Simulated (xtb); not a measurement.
C₃H₉O₂ (SMILES CC(O)C[OH2+]), charge +1, singlet, geometry from GFN2-xTB. Base run: GFN2-xTB in xtb.

Geometry (Å):
```xyz
14

C      1.9026     0.1327     0.2293
C      0.4958     0.3301    -0.3034
O     -0.3137     1.1273     0.5766
C     -0.2900    -0.9977    -0.3717
O     -1.6874    -0.6098    -0.2403
H      2.4478     1.0724     0.2241
H      1.8729    -0.2427     1.2488
H      2.4389    -0.5751    -0.3949
H      0.5205     0.7974    -1.2949
H     -0.0847     2.0614     0.5122
H     -0.1541    -1.5075    -1.3250
H      0.0064    -1.6537     0.4483
H     -1.5017     0.3361     0.2341
H     -2.1876    -1.2189     0.3317
```
Charge +1, spin multiplicity 1.
All else is at xtb's defaults.
Base energy -18.67353 Eh.

Variants of this job, named by their change:

```
change                        ΔE vs base (kcal/mol)  SCF cycles
----------------------------  ---------------------  ----------
base                                          0.000          10
charge = 0; multiplicity = 2                  -95.7          10
charge = 2; multiplicity = 2                  456.5          13
charge = 1; multiplicity = 3                  231.0          14
charge = 1; multiplicity = 5                  527.7          14
charge = 3; multiplicity = 1                 1055.8          22
charge = 2; multiplicity = 4                  699.4          15
```

All states are at the same geometry, so the differences are vertical. In GFN-xTB differences between charges lack an empirical shift and aren't ionisation energies, and spin states lack spin polarisation.
